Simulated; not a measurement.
`[CH3][Al]([CH3])[CH2]S` + H–F → `[CH3][Al]([CH3])[CH2]F` + H₂S  (substitution at a C–S bond)

Isolated molecules relaxed with PBE0-D4/def2-TZVP; ΔE leaves out vibrations. CBS: MP2 limit from def2 TZ/QZ plus the TZ coupled-cluster correction, frozen cores. This one scheme is used for every species. Functionals use def2-TZVPP. B3LYP here is the variant with VWN-RPA as its local correlation; programs differ in this. Each species was taken in one conformer, which may not be the lowest. Close contacts that the SMILES don't draw, and that count in the energies: S···Al 2.52 Å in `[CH3][Al]([CH3])[CH2]S`.

CCSD(T)/CBS gives +83.8 kJ/mol.

Q: Another level gave +78.1 kJ/mol. Which?
A. B3LYP/def2-TZVPP
B. CAM-B3LYP-D4/def2-TZVPP
C. revPBE/def2-TZVPP
D. PBE-D4/def2-TZVPP

A: D. PBE-D4 78.1, CAM-B3LYP-D4 59.6, revPBE 64.9, B3LYP 53.2 kJ/mol.

Largest T1 diagnostic among the species: 0.010.

In def2-TZVPP, CCSD(T) changes the Hartree–Fock value by +36.4 kJ/mol (the triples alone add +6.5 kJ/mol) and MP2 changes it by +51.4 kJ/mol. From BLYP to BHLYP (50 % exact exchange), in def2-TZVPP and without D4, ΔE moves by +7.6 kJ/mol.

CCSD(T)/CBS has its own doubt, a few kJ/mol and more with outer-core shells, so smaller differences from it don't rank the levels.

Wall-clock times of runs on species here (2 to 14 atoms): PBE-D4/def2-TZVPP single point (4 runs), 0.2 to 3.3 s each; CCSD(T)/def2-TZVPP single point (4 runs), 0.25 s to 14 min each. They ran on 2 to 4 threads of Arm Neoverse V2 (where recorded). Some hosts were shared with other jobs. The program was a development build.
